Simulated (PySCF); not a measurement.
Members of the series B-XY, Y = fluoro; each row names its spin state. Isolated molecules, 0 K electronic values unless said otherwise. One relaxed conformer stands for each flexible species; it need not be the lowest. Strings in code marks are SMILES.

Quantity: adiabatic spin-state energy, in kcal/mol. Levels without diffuse functions put anions too high.

A: `N[B-]F`: multiplicity 3 minus multiplicity 1
B: `F[B-]Cl`: multiplicity 3 minus multiplicity 1
C: `F[B-][SiH3]`: multiplicity 3 minus multiplicity 1
D: `C#C[B-]F`: multiplicity 3 minus multiplicity 1
E: `B[B-]F`: multiplicity 3 minus multiplicity 1

### Question
Rank these by adiabatic spin-state energy (lowest first), as B3LYP/3-21G // B3LYP-D3(BJ)/def2-SVPD (PySCF) gives it.

### Answer
D (-1.22 kcal/mol), C (8.48 kcal/mol), E (17.4 kcal/mol), A (40.8 kcal/mol), B (46.2 kcal/mol)
